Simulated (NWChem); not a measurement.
System meant: C$_{4}$H$_{8}$NO, doublet; SMILES [N]1CCOCC1

Here is an NWChem input.

```
start job
memory heap 200 mb stack 900 mb global 1100 mb
geometry units angstroms noautoz
  C      1.141435    -0.720066     0.318558
  C      1.142807     0.655639    -0.332829
  O      0.003783     1.412067    -0.000449
  C     -1.138997     0.661791     0.332904
  C     -1.145511    -0.713887    -0.318473
  N     -0.004062    -1.523125    -0.000457
  H      2.063202    -1.273023     0.066869
  H      1.168255    -0.597934     1.423722
  H      2.028651     1.230914    -0.017907
  H      1.214854     0.529909    -1.432274
  H     -1.210918     0.536458     1.432414
  H     -2.021946     1.241838     0.018639
  H     -2.070004    -1.261980    -0.066095
  H     -1.172572    -0.591679    -1.423619
end
basis spherical
  * library def2-svp
end
dft
  odft
  mult 3
  xc b3lyp
  iterations 150
  mulliken
end
task dft energy
```

End of the output:

```
                                 NWChem DFT Module
                                 -----------------

 Summary of "ao basis" -> "ao basis" (spherical)
 ------------------------------------------------------------------------------
       Tag                 Description            Shells   Functions and Types
 ---------------- ------------------------------  ------  ---------------------
 C                          def2-svp                 6       14   3s2p1d
 O                          def2-svp                 6       14   3s2p1d
 N                          def2-svp                 6       14   3s2p1d
 H                          def2-svp                 3        5   2s1p

 Summary of "ao basis" -> "ao basis" (spherical)
 ------------------------------------------------------------------------------
       Tag                 Description            Shells   Functions and Types
 ---------------- ------------------------------  ------  ---------------------
 C                          def2-svp                 6       14   3s2p1d
 O                          def2-svp                 6       14   3s2p1d
 N                          def2-svp                 6       14   3s2p1d
 H                          def2-svp                 3        5   2s1p

      Symmetry analysis of basis
      --------------------------

        a          64
        b          60

  number of electrons :                   47
  multiplicity        :                    3
 ------------------------------------------------------------------------
  no. of electrons and multiplicity not compatible                  47
 ------------------------------------------------------------------------
 ------------------------------------------------------------------------
  current input line :
    29: task dft energy
 ------------------------------------------------------------------------
 ------------------------------------------------------------------------
 There is an error in the input file
 ------------------------------------------------------------------------
 For more information see the NWChem manual at https://nwchemgit.github.io

0: no. of electrons and multiplicity not compatible:Received an Error in Communication
```

Task: Find the fault in this run and fix the input.

Result: The program refused the input. Cause: the multiplicity doesn't fit the number of electrons (an even count wants an odd multiplicity, and the reverse). This input runs:
```
start job
memory heap 200 mb stack 900 mb global 1100 mb
geometry units angstroms noautoz
  C      1.141435    -0.720066     0.318558
  C      1.142807     0.655639    -0.332829
  O      0.003783     1.412067    -0.000449
  C     -1.138997     0.661791     0.332904
  C     -1.145511    -0.713887    -0.318473
  N     -0.004062    -1.523125    -0.000457
  H      2.063202    -1.273023     0.066869
  H      1.168255    -0.597934     1.423722
  H      2.028651     1.230914    -0.017907
  H      1.214854     0.529909    -1.432274
  H     -1.210918     0.536458     1.432414
  H     -2.021946     1.241838     0.018639
  H     -2.070004    -1.261980    -0.066095
  H     -1.172572    -0.591679    -1.423619
end
basis spherical
  * library def2-svp
end
dft
  odft
  mult 2
  xc b3lyp
  iterations 150
  mulliken
end
task dft energy
```
It converges to -286.91783 Ha (B3LYP/def2-SVP, spin-unrestricted).
